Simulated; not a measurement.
Reaction (ligand exchange at the Al–C bond): `C#CO[CH2][AlH][OH]` + CH₃NH₂ → `C[NH][AlH][OH]` + `C#COC`

Calculated with an electronic-structure code (gas phase, PBE0-D4/def2-TZVP geometries, no zero-point term in ΔE). CCSD(T)/CBS adds triple-zeta CCSD(T) − MP2 to the extrapolated MP2 energy (def2 sets, frozen cores). This one scheme is used for every species. Functionals use def2-TZVPP. Each species was taken in one conformer, which may not be the lowest.

`C#CO[CH2][AlH][OH]`:

Cartesian coordinates in Å:
```
C -1.297 -0.677 1.201
C -0.931 0.477 1.104
O -0.392 1.600 0.854
C 0.765 1.272 -0.064
Al 0.566 -0.741 -0.326
O -0.086 -1.305 -1.797
H -1.752 -1.611 1.436
H 1.654 1.618 0.466
H 0.613 1.908 -0.938
H 1.532 -1.741 0.423
H -0.673 -0.802 -2.357
```

CH₃NH₂:

Z-matrix (Å, degrees):
```
C
N 1 1.453
H 1 1.092 2 109.4
H 1 1.100 2 115.4 3 -121.6
H 1 1.092 2 109.4 3 116.8
H 2 1.012 1 110.6 3 62.6
H 2 1.012 1 110.6 3 -179.3
```

`C[NH][AlH][OH]`:

Z-matrix (Å, degrees):
```
C
N 1 1.446
H 1 1.097 2 112.5
H 1 1.093 2 110.1 3 119.1
H 1 1.097 2 112.6 3 -121.8
Al 2 1.768 1 129.8 3 -119.4
H 2 1.009 1 111.9 3 60.6
O 6 1.696 2 121.8 1 -0.0
H 6 1.573 2 119.8 1 179.9
H 8 0.954 6 125.8 2 -0.2
```

`C#COC`:

```xyz
8

C     1.976    0.666    0.009
C     0.959    0.166    0.402
O    -0.123   -0.378    0.851
C    -1.218   -0.384   -0.072
H     2.884    1.105   -0.325
H    -1.486    0.639   -0.342
H    -2.044   -0.867    0.445
H    -0.949   -0.948   -0.967
```

CCSD(T)/CBS gives -0.83 eV.

Problem. Another level gave -1.10 eV. Which?
A. PBE0/def2-TZVPP
B. revPBE-D4/def2-TZVPP
C. HF/def2-TZVPP
D. CAM-B3LYP-D4/def2-TZVPP

Solution. C. HF/def2-TZVPP -1.10, PBE0 -0.77, revPBE-D4 -0.70, CAM-B3LYP-D4 -0.94 eV.

Largest T1 diagnostic among the species: 0.014.

From BLYP to BHLYP (50 % exact exchange), in def2-TZVPP and without D4, ΔE moves by −0.04 eV. At CCSD(T), def2-SVP lies −0.13 eV from the extrapolated value and def2-TZVPP −0.01 eV. The D4 term adds +0.06 eV with B3LYP and +0.03 eV with PBE0; it sums over pairs of atoms, weighted by their polarisabilities, and B3LYP, whose exchange is more repulsive, gets the larger term.

B3LYP here is the variant with VWN-RPA as its local correlation; programs differ in this.

CCSD(T)/CBS has its own doubt, a few kJ/mol and more with outer-core shells, so smaller differences from it don't rank the levels.

Wall-clock times of runs on species here (7 to 11 atoms): revPBE-D4/def2-TZVPP single point (4 runs), 0.85 to 2.3 s each; PBE0-D4/def2-TZVPP single point (4 runs), 1.1 to 3.8 s each; CAM-B3LYP-D4/def2-TZVPP single point (4 runs), 1.4 to 7 s each; CCSD(T)/def2-SVP single point (4 runs), 0.6 to 6.5 s each; PBE0-D4/def2-TZVP relaxation (4 runs), 4.4 to 46 s each; PBE0-D4/def2-TZVP vibrational analysis (3 runs), 25 s to 2.5 min each. They ran on 2 to 4 threads of Arm Neoverse V2 (where recorded). Some hosts were shared, so the times are rough. The program was a development build.
